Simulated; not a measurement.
Neutral neptunium, configuration [Hg] 5f4 6p5.75 6d1 7s2 7d0.25 (fractional occupations, a model configuration).

All-electron calculation, Dirac Kohn-Sham, PBEsol, spin-unpolarised, spherical densities, point nucleus; open shells fill j = l - 1/2 first. Program: a radial shooting solver on a logarithmic mesh with Libxc functionals.

Energy parts (eV):
total: -785654.08
kinetic: 970109.68
electron-nucleus: -2035003.41
Hartree: 292334.50
exchange-correlation: -13094.86

Orbitals (lengths in bohr, moments of r in powers of bohr; r(max) is where P^2 peaks):
| orbital | occ. | eigenvalue (eV) | <1/r> | r(max) | <r^2> | small-component weight |
|---|---|---|---|---|---|---|
| 1s1/2 | 2 | -118902.4 | 125.5 | 0.007953 | 0.0002535 | 1.31e-01 |
| 2s1/2 | 2 | -22298.59 | 31.78 | 0.04772 | 0.003729 | 3.09e-02 |
| 2p1/2 | 2 | -21504.35 | 31.65 | 0.03397 | 0.002566 | 3.10e-02 |
| 2p3/2 | 4 | -17464.27 | 23.07 | 0.04304 | 0.003730 | 2.61e-02 |
| 3s1/2 | 2 | -5650.020 | 11.54 | 0.1348 | 0.02414 | 1.06e-02 |
| 3p1/2 | 2 | -5290.141 | 11.43 | 0.1247 | 0.02168 | 1.06e-02 |
| 3p3/2 | 4 | -4356.596 | 9.156 | 0.1427 | 0.02779 | 9.12e-03 |
| 3d3/2 | 4 | -3791.189 | 9.061 | 0.1097 | 0.02082 | 9.02e-03 |
| 3d5/2 | 6 | -3603.000 | 8.609 | 0.1144 | 0.02244 | 8.66e-03 |
| 4s1/2 | 2 | -1450.332 | 4.945 | 0.2999 | 0.1118 | 3.87e-03 |
| 4p1/2 | 2 | -1287.959 | 4.829 | 0.2958 | 0.1114 | 3.77e-03 |
| 4p3/2 | 4 | -1043.136 | 4.048 | 0.3306 | 0.1387 | 3.21e-03 |
| 4d3/2 | 4 | -785.9008 | 3.870 | 0.3182 | 0.1377 | 3.00e-03 |
| 4d5/2 | 6 | -741.0536 | 3.711 | 0.3281 | 0.1464 | 2.86e-03 |
| 4f5/2 | 6 | -402.7210 | 3.448 | 0.2783 | 0.1392 | 2.52e-03 |
| 4f7/2 | 8 | -390.9235 | 3.389 | 0.2826 | 0.1435 | 2.47e-03 |
| 5s1/2 | 2 | -325.6832 | 2.201 | 0.6214 | 0.4772 | 1.26e-03 |
| 5p1/2 | 2 | -262.1770 | 2.088 | 0.6388 | 0.5178 | 1.16e-03 |
| 5p3/2 | 4 | -203.3509 | 1.797 | 0.7111 | 0.6456 | 9.67e-04 |
| 5d3/2 | 4 | -110.6866 | 1.575 | 0.7667 | 0.8149 | 7.72e-04 |
| 5d5/2 | 6 | -101.9483 | 1.514 | 0.7903 | 0.8698 | 7.29e-04 |
| 5f5/2 | 4 | -6.1845 | 0.9719 | 1.012 | 2.402 | 3.27e-04 |
| 6s1/2 | 2 | -51.2758 | 0.9285 | 1.319 | 2.311 | 3.07e-04 |
| 6p1/2 | 2 | -32.8084 | 0.8214 | 1.438 | 2.907 | 2.45e-04 |
| 6p3/2 | 3.75 | -23.1604 | 0.6981 | 1.634 | 3.860 | 1.85e-04 |
| 6d3/2 | 1 | -3.8785 | 0.4347 | 2.267 | 10.50 | 7.04e-05 |
| 7s1/2 | 2 | -5.3938 | 0.3249 | 3.357 | 16.80 | 4.05e-05 |
| 7d3/2 | 0.25 | -0.2723 | 0.05071 | 22.57 | 547.5 | 5.30e-07 |

The highest occupied level is 7d3/2 at -0.272 eV. Summed over all electrons, <r^2> = 233.4 bohr^2, which gives a Langevin (diamagnetic) susceptibility term of -185 x 10^-6 cm^3/mol. The density falls to 0.001 e/bohr^3 at r = 5.21 bohr.

Empty levels of this run are not shown, since the potential may be unsettled where no density lies.

The run behind this needed 0.51 s of wall time on one thread (processor not recorded).
